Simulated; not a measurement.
`C[Se][Ti]([OH])([F])[F]` + NH₃ → `[NH2][Ti]([OH])([F])[F]` + `C[SeH]`  (ligand exchange at a Ti–Se bond)

Program: an electronic-structure code. Geometries: PBE0-D4/def2-TZVP. ΔE: electronic, gas phase. CBS: MP2 limit from def2 TZ/QZ plus the TZ coupled-cluster correction, frozen cores. This one scheme is used for every species. Functionals use def2-TZVPP. For Se, Ti outer-core shells are correlated without core-valence functions, which leaves a few kJ/mol of doubt a bond. Scalar relativity is left out up to krypton. Each species was taken in one conformer, which may not be the lowest.

Task: Is it downhill or uphill in electronic energy at CCSD(T)/CBS, and by how much? (Estimate.)

Result: the program gave: Uphill: ΔE = +34.9 kJ/mol.

Task: What do these levels give: r2SCAN-D4, ωB97X-V, ωB97M-V, B2PLYP, r2SCAN, HF/def2-TZVPP, MP2/def2-TZVPP, CCSD/def2-TZVPP, HF/def2-QZVPP, SCS-MP2/def2-QZVPP, MP2/CBS(def2), CCSD/CBS(def2)? (Best estimate.)

Result: The calculation gave: r2SCAN-D4 38.6, ωB97X-V 23.8, ωB97M-V 26.7, B2PLYP 35.1, r2SCAN 37.5, HF/def2-TZVPP 9.5, MP2/def2-TZVPP 42.0, CCSD/def2-TZVPP 23.6, HF/def2-QZVPP 9.2, SCS-MP2/def2-QZVPP 34.3, MP2/CBS(def2) 44.0, CCSD/CBS(def2) 25.7 kJ/mol.

Largest T1 diagnostic among the species: 0.024, so the coupled-cluster value is less sure than usual.

From PBE to PBE0 (25 % exact exchange), in def2-TZVPP and without D4, ΔE moves by −4.2 kJ/mol. In def2-TZVPP, CCSD(T) changes the Hartree–Fock value by +23.3 kJ/mol (the triples alone add +9.2 kJ/mol) and MP2 changes it by +32.4 kJ/mol. The D4 term adds +6.4 kJ/mol with B3LYP and +3.7 kJ/mol with PBE0; it sums over pairs of atoms, weighted by their polarisabilities, and B3LYP, whose exchange is more repulsive, gets the larger term.

B3LYP here is the variant with VWN-RPA as its local correlation; programs differ in this.

Wall-clock times of runs on species here (4 to 10 atoms): PBE0-D4/def2-TZVPP single point (4 runs), 0.46 to 4.7 s each on 2 to 4 threads, plus one NVIDIA H100 GPU for one of the runs; wB97X-V/def2-TZVPP single point (4 runs), 1.9 to 7.5 s each on 2 to 4 threads, plus one NVIDIA H100 GPU for one of the runs; CCSD(T)/def2-QZVPP single point, 10 s on 2 threads; PBE0-D4/def2-TZVP vibrational analysis (3 runs), 7.5 to 43 s each on 2 to 4 threads. The processor was AMD EPYC 7R13 (where recorded). Some hosts and some GPUs were shared, and the program was a development build.
